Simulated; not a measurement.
Mulliken charges of C3H4BrF (`FC1(Br)CC1`) from r2SCAN/def2-TZVPP (PBE0-D4/def2-TZVP geometry).

| atom | x (Å) | y (Å) | z (Å) | charge (e) |
| --- | --- | --- | --- | --- |
| F1 | 1.596 | -1.013 | 0.255 | -0.192 |
| C2 | 0.431 | -0.577 | -0.270 | 0.302 |
| Br3 | -0.051 | -1.598 | -1.813 | -0.104 |
| C4 | 0.156 | 0.872 | -0.217 | -0.144 |
| C5 | -0.607 | -0.104 | 0.667 | -0.144 |
| H6 | 0.917 | 1.483 | 0.255 | 0.072 |
| H7 | -0.365 | 1.330 | -1.047 | 0.069 |
| H8 | -1.643 | -0.306 | 0.434 | 0.069 |
| H9 | -0.347 | -0.133 | 1.718 | 0.072 |

Q: By hand: the dipole of these point charges (1 e Å = 4.8032 D).

A: Σ q r = (-0.204, 0.244, 0.093) e Å, of length 0.331 e Å = 1.59 D.

Q: How does the dipole of the full density compare? (An estimate is asked.)

A: Computed: (-0.223, 0.353, 0.198) e Å, 2.22 D; the point charges give 0.72 times that, at 12° from its direction.

Point charges leave out the atoms' own dipoles, such as those of lone pairs, and Mulliken's split depends on the basis, so the two needn't agree.

Wall times of runs on this molecule (9 atoms): PBE0-D4/def2-TZVPP single point, 1 s; PBE0-D4/def2-TZVP relaxation, 8.5 s; PBE0-D4/def2-TZVP vibrational analysis, 48 s. They ran on 4 threads of AMD EPYC 9R45. The hosts were shared, and the program was a development build.
